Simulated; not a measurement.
The numbers below are computed, except where a source is named.
How relativity changes the ionisation of the berkelium ion Bk+ ([Rn] 5f9 7s1) to Bk2+ ([Rn] 5f9). Spin-unpolarised spherical Kohn-Sham, BLYP, point nucleus unless stated (finite: rms radius 5.8153 fm), a radial shooting solver on a logarithmic mesh with Libxc functionals. A level marked "c x" has the speed of light scaled by that factor and shares open shells by 2j + 1; other Dirac levels either fill j = l - 1/2 first or share by 2j + 1.

| level | E(Bk+) (hartree) | E(Bk2+) (hartree) | IE (eV) | HOMO | <r> HOMO (bohr) |
|---|---|---|---|---|---|
| non-rel. | -29105.3504 | -29104.9735 | 10.258 | 7s | 4.235 |
| scalar-rel. | -32078.5657 | -32078.1133 | 12.310 | 7s | 3.617 |
| scalar-rel., finite nucleus | -32049.2116 | -32048.7600 | 12.288 | 7s | 3.622 |
| Dirac, 2j+1 shares | -32230.2916 | -32229.8389 | 12.319 | 5f7/2 | 1.271 |
| Dirac, low j first | -32230.4059 | -32229.9540 | 12.297 | 5f7/2 | 1.279 |
| Dirac, 2j+1 shares, finite nucleus | -32200.2291 | -32199.7772 | 12.297 | 5f7/2 | 1.271 |
| Dirac, c x 1.25 | -30873.5572 | -30873.1410 | 11.328 | 7s1/2 | 3.882 |
| Dirac, c x 5 | -29199.5972 | -29199.2183 | 10.309 | 7s1/2 | 4.216 |

NIST Atomic Spectra Database: 11.9 eV (semi-empirical). The relativistic part of the total energy of Bk+ is -3095 hartree (Dirac, 2j+1 shares, finite nucleus), 11 % of the non-relativistic value. Spin polarisation and multiplet splitting of open shells are left out at every level.

Beside tabulated values, note that relativity, absent from the non-relativistic runs, is large for the heavy elements, and spin-unpolarised runs miss the spin-polarisation part of the exchange energy of open shells, and scalar-relativistic runs lack spin-orbit coupling.

Time and hardware: 16 timed runs behind this needed 0.13 to 0.23 s of wall time each (median 0.2 s), on one thread (processor not recorded).
